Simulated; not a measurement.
C$_{5}$H$_{12}$B, charge -1, singlet, geometry from GFN2-xTB of the parent state (a state made from the parent by changing its charge) (a gas-phase anion, which may not be bound at this level); MP2/STO-3G.

The input:
Input:
```yaml
crystal:
  periodic: [false, false, false]
  atoms:
    - {symbol: C, position_ang: [0.10409044, 0.61883245, -1.64324579]}
    - {symbol: B, position_ang: [-0.03673243, 0.38608715, -0.17644443]}
    - {symbol: C, position_ang: [1.17071369, -0.05286652, 0.76868788]}
    - {symbol: C, position_ang: [2.47588794, -0.45167808, 0.08272398]}
    - {symbol: C, position_ang: [-1.47518250, 0.54910000, 0.51736773]}
    - {symbol: C, position_ang: [-2.26454479, -0.75107039, 0.31908363]}
    - {symbol: H, position_ang: [1.02173887, 0.92503159, -2.12099606]}
    - {symbol: H, position_ang: [-0.71577674, 0.52662001, -2.33942613]}
    - {symbol: H, position_ang: [0.85502393, -0.87237012, 1.42010092]}
    - {symbol: H, position_ang: [1.37138162, 0.78743792, 1.44263178]}
    - {symbol: H, position_ang: [2.31780254, -1.30165364, -0.57736087]}
    - {symbol: H, position_ang: [2.86634279, 0.37195802, -0.51033938]}
    - {symbol: H, position_ang: [3.23185633, -0.72767288, 0.81696201]}
    - {symbol: H, position_ang: [-1.39105397, 0.74477089, 1.58736705]}
    - {symbol: H, position_ang: [-2.05247428, 1.36841118, 0.08569121]}
    - {symbol: H, position_ang: [-2.39018860, -0.96776359, -0.73921279]}
    - {symbol: H, position_ang: [-1.74473043, -1.58928146, 0.77759154]}
    - {symbol: H, position_ang: [-3.25204853, -0.66982835, 0.77150825]}
basis:
  gaussian:
    orbitals: STO-3G
total_charge: -1
magnetization: {spin_polarized: false}
correlation: {method: mp2}
```

Output, abridged:

```
Functional definition: HF
584 factors; integrals over basis functions are off by at most 9.7e-5 eV
mean field evaluation 1: about -5935.2041 eV, gradient 2.6e1 eV
mean field evaluation 2: about -5935.5465 eV, gradient 2.6e1 eV
mean field evaluation 4: about -5938.0263 eV, gradient 2.5e0 eV
mean field evaluation 8: about -5938.0504 eV, gradient 3.0e-2 eV
mean field -5938.05041912 eV, -218.2193279475 hartree, gradient 2.4e-6 eV, S^2 0.000000; 0 other end points of the search recorded, 0 dependent functions left out; unrestricted orbitals would lower it
mean field evaluation 16: about -5938.1283 eV, gradient 1.1e-1 eV
6 core orbitals not correlated
reference -5938.05041912 eV, -218.2193279475 hartree; 18, 18 occupied and 18, 18 virtual orbitals, 584 factors
second order -8.33396414 eV of doubles, -0.00000000 eV of singles
Total energy: -5946.38438326 eV, -218.5255954806 hartree
```
